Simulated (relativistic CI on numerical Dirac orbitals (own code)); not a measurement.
**Calculated levels, Sg³⁷⁺**

Method of calculation: Dirac-Coulomb-Breit CI, separate exchange-only KLI orbitals for each configuration, a model potential for QED, unscaled Slater integrals (own radial code, finite nucleus).

Configuration list (outside the closed core [Kr] 4d10 4f14): 5s²5p⁶5d, 5s²5p⁶5f, 5s²5p⁵5d², 5s²5p⁶5g, 5s²5p⁵5d5f, 5s²5p⁶6s, 5s5p⁶5d², 5s²5p⁶6p, 5s²5p⁵5d5g, 5s5p⁶5d5f, 5s²5p⁶6d, 5s²5p⁵5d6s, 5p⁶5d³, 5p⁵5d⁴, 5p⁵5d³5f. Double excitations out of closed p, d and f shells are left out; levels of such configurations are missing from the list, as are those of other unlisted configurations, and high levels can miss mixing partners. These lack a partner that the ground configuration has and come out too high: 5s²5p⁵5d5g, 5s²5p⁵5d6s.

The lowest level is 5s²5p⁶5d ²D3/2, with 100 % of that term; Hund's rules for 5s²5p⁶5d give ²D with J = 3/2, in agreement.

| No. | Configuration | Term | J | E (cm⁻¹) | % | Landé g | Lifetime (s) |
| --- | --- | --- | --- | --- | --- | --- | --- |
| 1 | 5s²5p⁶5d | ²D | 3/2 | 0 | 100 | 0.796 |  |
| 2 | 5s²5p⁶5d | ²D | 5/2 | 238453 | 100 | 1.197 | 6.88e-06 |
| 3 | 5p⁵5d²(3F) | ⁴D° | 3/2 | 1156936 | 38 | 0.968 | 2.49e-10 |
| 4 | 5p⁵5d²(3F) | ⁴D° | 1/2 | 1165815 | 82 | 0.150 | 5.94e-11 |
| 5 | 5p⁵5d²(3F) | ⁴F° | 5/2 | 1181266 | 34 | 1.015 | 8.65e-11 |
| 6 | 5p⁵5d²(3F) | ²G° | 7/2 | 1190588 | 34 | 1.024 | 1.06e-08 |
| 7 | 5p⁵5d²(1S) | ²P° | 3/2 | 1241828 | 32 | 1.333 | 4.77e-10 |
| 8 | 5p⁵5d²(3F) | ⁴D° | 5/2 | 1376264 | 47 | 1.296 | 2.00e-09 |
| 9 | 5p⁵5d²(3F) | ⁴G° | 9/2 | 1397003 | 69 | 1.174 | 6.17e-06 |
| 10 | 5p⁵5d²(3F) | ⁴F° | 7/2 | 1401674 | 40 | 1.260 | 8.02e-11 |
| 11 | 5p⁵5d²(3F) | ⁴D° | 3/2 | 1415438 | 45 | 1.097 | 4.79e-11 |
| 12 | 5p⁵5d²(3P) | ⁴P° | 5/2 | 1417504 | 36 | 1.199 | 9.59e-11 |
| 13 | 5p⁵5d²(1G) | ²H° | 11/2 | 1425163 | 70 | 1.141 | 2.07e-03 |
| 14 | 5p⁵5d²(3F) | ²G° | 7/2 | 1430693 | 45 | 1.068 | 4.46e-09 |
| 15 | 5p⁵5d²(3P) | ²S° | 1/2 | 1443421 | 34 | 1.630 | 2.45e-08 |
| 16 | 5p⁵5d²(1G) | ²F° | 7/2 | 1459801 | 33 | 1.145 | 3.87e-10 |
| 17 | 5p⁵5d²(3P) | ⁴D° | 5/2 | 1463129 | 45 | 1.239 | 1.68e-10 |
| 18 | 5p⁵5d²(3P) | ⁴S° | 3/2 | 1471056 | 35 | 1.444 | 2.84e-10 |
| 19 | 5p⁵5d²(1G) | ²G° | 9/2 | 1477472 | 63 | 1.103 | 7.67e-05 |
| 20 | 5p⁵5d²(1G) | ²F° | 5/2 | 1530682 | 68 | 0.872 | 1.62e-12 |
| 21 | 5p⁵5d²(3F) | ²D° | 3/2 | 1566041 | 44 | 0.865 | 6.57e-13 |
| 22 | 5p⁵5d²(3P) | ²P° | 1/2 | 1606663 | 75 | 0.658 | 5.49e-13 |
| 23 | 5p⁵5d²(3F) | ⁴G° | 11/2 | 1634417 | 70 | 1.215 | 4.09e-06 |
| 24 | 5p⁵5d²(1D) | ²D° | 5/2 | 1651854 | 53 | 1.212 | 4.15e-09 |
| 25 | 5p⁵5d²(1D) | ²F° | 7/2 | 1655446 | 45 | 1.223 | 2.56e-11 |
| 26 | 5p⁵5d²(3F) | ⁴F° | 9/2 | 1666129 | 48 | 1.199 | 3.21e-06 |
| 27 | 5p⁵5d²(1D) | ²P° | 1/2 | 1692075 | 58 | 1.123 | 1.84e-11 |
| 28 | 5p⁵5d²(3F) | ²F° | 7/2 | 1728005 | 41 | 1.183 | 1.75e-11 |
| 29 | 5p⁵5d²(1S) | ²P° | 3/2 | 1753368 | 58 | 1.281 | 1.58e-06 |
| 30 | 5s²5p⁶5f | ²F° | 5/2 | 1810803 | 52 | 0.982 | 3.37e-13 |
| 31 | 5p⁵5d²(3P) | ²P° | 3/2 | 1827312 | 53 | 1.300 | 6.19e-13 |
| 32 | 5p⁵5d²(3F) | ²D° | 5/2 | 1856456 | 33 | 1.051 | 4.10e-13 |
| 33 | 5s²5p⁶5f | ²F° | 7/2 | 1879151 | 71 | 1.129 | 5.33e-13 |
| 34 | 5s²5p⁶6s | ²S | 1/2 | 2260117 | 100 | 1.999 | 1.66e-09 |
| 35 | 5p⁵5d²(3F) | ⁴G° | 5/2 | 2600189 | 48 | 0.756 | 5.80e-13 |
| 36 | 5s²5p⁶6p | ²P° | 1/2 | 2642893 | 95 | 0.662 | 7.17e-13 |
| 37 | 5p⁵5d²(1S) | ²P° | 1/2 | 2714942 | 50 | 0.649 | 1.83e-13 |
| 38 | 5p⁵5d²(3F) | ²D° | 3/2 | 2741815 | 56 | 0.787 | 1.17e-13 |
| 39 | 5p⁵5d²(3F) | ⁴G° | 7/2 | 2814852 | 49 | 1.017 | 1.06e-10 |
| 40 | 5s²5p⁵5d² | ²D° | 5/2 | 2820618 | 26 | 1.061 | 6.94e-12 |
| 41 | 5p⁵5d²(3P) | ⁴D° | 3/2 | 2832544 | 42 | 1.163 | 1.01e-11 |
| 42 | 5p⁵5d²(3P) | ⁴P° | 1/2 | 2836666 | 47 | 1.764 | 3.19e-09 |
| 43 | 5s²5p⁵5d5f | ⁴G | 5/2 | 2839932 | 88 | 0.610 | 1.43e-11 |
| 44 | 5p⁵5d²(1G) | ²H° | 9/2 | 2850710 | 53 | 1.020 | 1.65e-08 |
| 45 | 5s²5p⁵5d5f | ⁴G | 7/2 | 2886233 | 49 | 0.897 | 8.64e-12 |

Energies count from the lowest computed level; ° marks odd parity; lifetimes are radiative, by E1, M1, E2, M2, E3 decay to levels of this space only. Percentages are summed over parent terms; the parents shown are those of the largest component, closed shells are left out there.

The mean weight of the leading LS term, summed over parents, in these 45 levels is 55 %, and that of the leading jj configuration (from the same eigenvectors) 94 %, so jj coupling describes them better and the LS labels are nominal.

At this charge energies of transitions that change n are usually good to better than 1 %, and those within a shell (Δn = 0) to a few per cent.

LS names give the leading component of a level, which can be under half, so a name can repeat, a term be missing and a line seem to break the LS rules.

Time and hardware: the run behind this needed 1.8 s of wall time on one thread of Intel Xeon Platinum 8488C (Sapphire Rapids). The host was shared with other jobs.
